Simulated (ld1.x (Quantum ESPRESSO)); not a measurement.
# Building the RRKJ potential for californium (Cf) (BLYP, fully relativistic).

```json
{
 "Element": "californium (Cf)",
 "Generator": "ld1.x (Quantum ESPRESSO) 7.5",
 "Type": "norm-conserving RRKJ (Kleinman–Bylander form)",
 "Functional": "BLYP",
 "Relativity": "fully relativistic",
 "Frozen core": "[Xe] 4f14 5d10",
 "Valence charge": "20",
 "Reference configuration": "5f10 6s2 6p6 6d0 7s2 7p0",
 "Partial waves": "6p (bound): rc 2.30 bohr; 6d (bound, empty): rc 3.05 bohr; 5f (bound): rc 1.00 bohr; 6s (bound): rc 1.78 bohr",
 "Local potential": "the s channel",
 "Core correction": "a·sin(br)/r model core, default radius (core density twice the valence density)"
}
```

Open shells are filled in proportion to 2j + 1 (rel_dist='average').

Occupied shells without a wave of their own: 7s. They enter only through the test configuration that unscreens the potential, and ld1.x also counts them in the model core charge.

Calculated quality:

- Largest excitation error: -2463 meV (all-electron minus pseudo) for 5f9 6s2 6p6 6d0 7s0 7p0, out of 7 test configurations

A Bessel basis up to 400 Ry misses an occupied level by 1.02 Ry, so cutoffs and ghosts were not judged. The potential misses its own reference levels by up to 0.4 eV. ld1.x takes every shell without a wave as core, so the model core holds the 7s electrons as well and exchange and correlation see them twice. This cancels in the reference configuration, but the file is broken for other ones, and its errors say nothing about a proper core correction.

Generation and tests took about 2.6 s on one core of a shared server CPU.
